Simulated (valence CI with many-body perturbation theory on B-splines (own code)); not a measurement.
**Hs⁷⁵⁺: calculated level list**

Calculated by valence CI with perturbative core correlation (CI+MBPT): five valence electrons over a frozen Dirac-Fock core [Ar] 3d10, radial functions for each j: 11 s, 11 p, 10 d, 8 f, 5 g, 2 h, with the one-electron correlation potential Σ1 (screened to all orders), the two-electron term Σ2, the three-electron term Σ3, Breit, model QED; selected single and double excitations, second order for the rest, scaled by the run's own slope (own B-spline code, finite nucleus).

The last digits are not significant, and no measured levels were compared; by estimate large intervals hold to a few tenths of a per cent, small ones and those within an open d or f shell to about a per cent. Among the levels kept, up to 2200 cm⁻¹ of a level comes from second order outside the variational space, and about a tenth of that is noise between levels of different J, which matters for small intervals.

Levels 181 to 195 of 195, with energies above the lowest level, (4s^2 4p1/2^2 4p3/2) J=3/2. "Leading %" is the weight of the configuration and term that name the level; weights of strongly mixed levels are sums over their largest components and can fall short, so below about 35 % the name and the second component can differ from the true leading terms, or belong to a minority configuration. In the jj column 3d3/2^4 stands for four electrons in 3d with j = 3/2. Lifetimes count E1, E2, E3, M1 and M2 decay at the calculated energies, and are blank where another channel may lead or the interval is too uncertain; long ones can be off by a factor of two.

| No. | Configuration | Term | J | E (Ry) | Leading % | Leading jj | Second component | Lifetime |
| --- | --- | --- | --- | --- | --- | --- | --- | --- |
| 181 | 4s4p³4d | ⁴P° | 3/2 | 148.68 | 25 | 4s 4p1/2 4p3/2^2 4d3/2 (95 %) | 19 % 4s4p³4d ⁴S° | 30.0 fs |
| 182 | 4s4p²4d4f | ⁴G° | 9/2 | 148.89 | 19 | 4s 4p1/2^2 4d3/2 4f7/2 (99 %) | 14 % 4s4p²4d4f ⁴F° | 1.38 ps |
| 183 | 4s4p²4d4f | ⁴F° | 7/2 | 148.90 | 16 | 4s 4p1/2^2 4d3/2 4f7/2 (94 %) | 8 % 4s4p²4d4f ²G° | 808 fs |
| 184 | 4s4p³4d | ⁴D° | 3/2 | 148.99 | 26 | 4s 4p1/2 4p3/2^2 4d3/2 (96 %) | 16 % 4s4p³4d ⁴P° | 31.9 fs |
| 185 | 4s4p³4d | ²F° | 5/2 | 149.08 | 29 | 4s 4p1/2 4p3/2^2 4d3/2 (98 %) | 19 % 4s4p³4d ²D° | 35.0 fs |
| 186 | 4s4p³4d | ²G° | 7/2 | 149.14 | 61 | 4s 4p1/2 4p3/2^2 4d3/2 (98 %) | 12 % 4s4p³4d ⁴D° | 30.2 fs |
| 187 | 4s4p³4d | ²F° | 5/2 | 149.21 | 32 | 4s 4p1/2 4p3/2^2 4d3/2 (97 %) | 22 % 4s4p³4d ²D° | 39.9 fs |
| 188 | 4s4p²4d4f | ⁴D° | 5/2 | 149.33 | 17 | 4s 4p1/2^2 4d3/2 4f7/2 (98 %) | 10 % 4s4p²4d4f ⁴P° | 1.04 ps |
| 189 | 4s4p²4d4f | ²F° | 7/2 | 149.60 | 19 | 4s 4p1/2^2 4d3/2 4f7/2 (98 %) | 9 % 4s4p²4d4f ²G° | 1.25 ps |
| 190 | 4s4p²4d4f | ⁴H° | 11/2 | 149.66 | 24 | 4s 4p1/2^2 4d3/2 4f7/2 (96 %) | 10 % 4s4p²4d4f ⁴G° | 1.52 ps |
| 191 | 4s4p²4d4f | ²H° | 9/2 | 149.89 | 28 | 4s 4p1/2^2 4d3/2 4f7/2 (96 %) | 17 % 4s4p²4d4f ⁴I° | 1.33 ps |
| 192 | 4s4p²4d4f | ²F° | 5/2 | 150.08 | 20 | 4s 4p1/2^2 4d3/2 4f7/2 (98 %) | 9 % 4s4p²4d4f ²D° | 1.10 ps |
| 193 | 4s4p²4d4f | ²D° | 3/2 | 150.44 | 22 | 4s 4p1/2^2 4d3/2 4f7/2 (97 %) | 9 % 4s4p²4d4f ²P° | 938 fs |
| 194 | 4s4p³4d | ²P° | 1/2 | 150.53 | 45 | 4s 4p1/2 4p3/2^2 4d3/2 (98 %) | 36 % 4s4p³4d ⁴D° | 21.1 fs |
| 195 | 4s4p³4d | ²P° | 3/2 | 150.66 | 31 | 4s 4p1/2 4p3/2^2 4d3/2 (93 %) | 20 % 4s4p³4d ⁴D° | 25.8 fs |

Where two levels of one J and parity lie close, their mixing, g and order are uncertain.

Run time: the calculation behind this took 9.1 min on one thread of Arm Neoverse N1. The host was shared with other jobs.
